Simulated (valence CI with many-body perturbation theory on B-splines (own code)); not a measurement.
## Forbidden lines of Rf XXXIII

Computed by relativistic CI+MBPT: four valence electrons over a frozen Dirac-Fock core [Xe] 4f14, radial functions for each j: 7 s, 7 p, 8 d, 6 f, 4 g, 1 h, with the one-electron correlation potential Σ1 (screened to all orders), the two-electron term Σ2, the three-electron term Σ3, Breit, model QED; selected single and double excitations, second order for the rest, scaled by the run's own slope (own B-spline code, finite nucleus).

The last digits are not significant, and no measured levels were compared; by estimate large intervals hold to a few tenths of a per cent, small ones and those within an open d or f shell to about a per cent. The list stops below the first excitations out of the core.

Lines 51 to 100 of 113 in falling wavelength, among levels below 882700 cm⁻¹, chosen from the decays that carry over 1 % of a level's rate. Wavelengths and rates use the calculated energies. Electric multipoles are in the length gauge, E1 and E2 with the static RPA response of the core. S is in atomic units (e²a₀⁴ for E2 and M2, e²a₀⁶ for E3), for M1 in squared Bohr magnetons. Weak lines are less certain than strong ones. Lines between different terms over intervals too small for the method are left out, as are lines whose strength nearly cancels. The highest levels of a list are the least certain.

Levels are named by their leading jj configuration (3d3/2^4 stands for four electrons in 3d with j = 3/2), which in mixed levels can hold well under half, so a name can repeat and another be missing. Letters in brackets count levels of one name in rising energy.

```tsv
λ vac (nm)	Upper	Lower	Type	A (s⁻¹)	S (a.u.)
50.16	(5d3/2 5d5/2^3) J=4 [a]	(5d3/2^2 5d5/2^2) J=4 [a]	M1	1.99e+05	8.40e+00
50.11	(5d3/2 5d5/2^3) J=4 [b]	(5d3/2^2 5d5/2^2) J=4 [c]	M1	4.64e+04	1.95e+00
50.05	(5d3/2^2 5d5/2^2) J=6	(5d3/2^3 5d5/2) J=4	E2	8.77e+01	3.20e-02
49.90	(5d3/2^2 5d5/2^2) J=2 [b]	(5d3/2^3 5d5/2) J=3	M1	8.09e+02	1.86e-02
49.58	(5d3/2^2 5d5/2^2) J=3 [b]	(5d3/2^3 5d5/2) J=2	M1	2.51e+03	7.94e-02
49.27	(5d5/2^4) J=2	(5d3/2 5d5/2^3) J=3 [b]	M1	2.82e+04	6.25e-01
49.10	(5d3/2 5d5/2^3) J=3 [b]	(5d3/2^2 5d5/2^2) J=2 [b]	M1	3.26e+04	1.00e+00
48.96	(5d5/2^4) J=4	(5d3/2 5d5/2^3) J=5	M1	4.85e+04	1.90e+00
48.95	(5d3/2 5d5/2^3) J=2 [a]	(5d3/2^2 5d5/2^2) J=3 [b]	M1	7.39e+04	1.61e+00
48.92	(5d3/2 5d5/2^3) J=5	(5d3/2^2 5d5/2^2) J=5	M1	4.28e+04	2.04e+00
48.69	(5d3/2 5d5/2^3) J=1 [b]	(5d3/2^2 5d5/2^2) J=2 [c]	M1	6.66e+04	8.55e-01
48.62	(5d3/2 5d5/2^3) J=3 [b]	(5d3/2^2 5d5/2^2) J=4 [b]	M1	2.47e+04	7.38e-01
48.34	(5d3/2^2 5d5/2^2) J=3 [b]	(5d3/2^3 5d5/2) J=4	M1	6.68e+04	1.96e+00
48.31	(5d3/2 5d5/2^3) J=3 [c]	(5d3/2^2 5d5/2^2) J=2 [c]	M1	4.90e+04	1.43e+00
48.24	(5d3/2 5d5/2^3) J=6	(5d3/2^2 5d5/2^2) J=5	M1	7.23e+04	3.91e+00
48.20	(5d3/2^2 5d5/2^2) J=2 [b]	(5d3/2^3 5d5/2) J=2	M1	3.57e+04	7.40e-01
48.06	(5d5/2^4) J=2	(5d3/2 5d5/2^3) J=2 [a]	M1	1.06e+05	2.18e+00
47.75	(5d3/2 5d5/2^3) J=3 [b]	(5d3/2^2 5d5/2^2) J=3 [b]	M1	7.23e+04	2.04e+00
47.62	(5d3/2 5d5/2^3) J=3 [a]	(5d3/2^2 5d5/2^2) J=2 [a]	M1	1.82e+05	5.10e+00
47.49	(5d3/2^2 5d5/2^2) J=4 [b]	(5d3/2^3 5d5/2) J=4	M1	6.50e+02	2.32e-02
47.28	(5d3/2 5d5/2^3) J=2 [a]	(5d3/2^2 5d5/2^2) J=1	M1	2.78e+04	5.45e-01
46.94	(5d3/2^3 5d5/2) J=2	(5d3/2^4) J=0	E2	4.37e+02	4.45e-02
46.31	(5d3/2 5d5/2^3) J=2 [b]	(5d3/2^2 5d5/2^2) J=2 [c]	M1	7.62e+04	1.40e+00
45.93	(5d3/2 5d5/2^3) J=5	(5d3/2^2 5d5/2^2) J=4 [a]	M1	2.65e+04	1.05e+00
45.29	(5d5/2^4) J=4	(5d3/2 5d5/2^3) J=3 [a]	M1	1.25e+05	3.86e+00
45.28	(5d3/2 5d5/2^3) J=1 [a]	(5d3/2^2 5d5/2^2) J=0 [a]	M1	1.42e+05	1.46e+00
45.23	(5d3/2 5d5/2^3) J=1 [a]	(5d3/2^2 5d5/2^2) J=2 [a]	M1	1.59e+05	1.63e+00
44.92	(5d5/2^4) J=4	(5d3/2 5d5/2^3) J=4 [a]	M1	1.98e+05	5.98e+00
44.08	(5d5/2^4) J=0	(5d3/2 5d5/2^3) J=1 [b]	M1	3.33e+05	1.06e+00
43.74	(5d3/2^2 5d5/2^2) J=2 [c]	(5d3/2^3 5d5/2) J=3	M1	1.16e+05	1.80e+00
43.58	(5d5/2^4) J=2	(5d3/2 5d5/2^3) J=1 [a]	M1	1.43e+05	2.19e+00
43.21	(5d3/2 5d5/2^3) J=2 [a]	(5d3/2^2 5d5/2^2) J=3 [a]	M1	6.46e+04	9.65e-01
43.09	(5d3/2 5d5/2^3) J=0	(5d3/2^2 5d5/2^2) J=1	M1	1.46e+05	4.33e-01
42.80	(5d3/2 5d5/2^3) J=1 [b]	(5d3/2^2 5d5/2^2) J=2 [b]	M1	4.83e+03	4.21e-02
42.43	(5d3/2^2 5d5/2^2) J=2 [c]	(5d3/2^3 5d5/2) J=2	M1	4.03e+04	5.70e-01
42.28	(5d3/2 5d5/2^3) J=3 [b]	(5d3/2^2 5d5/2^2) J=3 [a]	M1	1.97e+04	3.86e-01
42.14	(5d3/2 5d5/2^3) J=3 [c]	(5d3/2^2 5d5/2^2) J=4 [b]	M1	7.94e+03	1.54e-01
41.89	(5d3/2 5d5/2^3) J=3 [b]	(5d3/2^2 5d5/2^2) J=4 [a]	M1	2.20e+04	4.19e-01
41.82	(5d3/2^2 5d5/2^2) J=4 [c]	(5d3/2^3 5d5/2) J=3	M1	4.18e+04	1.02e+00
41.58	(5d5/2^4) J=2	(5d3/2 5d5/2^3) J=3 [a]	M1	1.03e+05	1.37e+00
41.24	(5d3/2^2 5d5/2^2) J=2 [b]	(5d3/2^3 5d5/2) J=1	M1	4.97e+03	6.46e-02
40.97	(5d3/2 5d5/2^3) J=4 [b]	(5d3/2^2 5d5/2^2) J=3 [b]	M1	4.83e+04	1.11e+00
40.95	(5d3/2 5d5/2^3) J=2 [b]	(5d3/2^2 5d5/2^2) J=2 [b]	M1	4.66e+03	5.93e-02
40.55	(5d3/2 5d5/2^3) J=1 [b]	(5d3/2^2 5d5/2^2) J=1	M1	3.50e+04	2.59e-01
40.39	(5d3/2 5d5/2^3) J=3 [b]	(5d3/2^2 5d5/2^2) J=2 [a]	M1	4.34e+03	7.43e-02
40.01	(5d3/2 5d5/2^3) J=2 [b]	(5d3/2^2 5d5/2^2) J=3 [b]	M1	1.39e+04	1.65e-01
38.89	(5d3/2 5d5/2^3) J=2 [b]	(5d3/2^2 5d5/2^2) J=1	M1	3.15e+04	3.44e-01
38.45	(5d3/2 5d5/2^3) J=4 [b]	(5d3/2^2 5d5/2^2) J=5	M1	5.80e+04	1.10e+00
37.49	(5d3/2^2 5d5/2^2) J=2 [d]	(5d3/2^3 5d5/2) J=3	M1	2.23e+03	2.17e-02
37.49	(5d3/2^2 5d5/2^2) J=2 [d]	(5d3/2^3 5d5/2) J=3	E2	9.67e+02	3.20e-02
```

Timing: the calculation behind this took 1.8 min (wall time) on one thread of Intel Xeon at 2.3 GHz. The host was shared, so the time is rough.
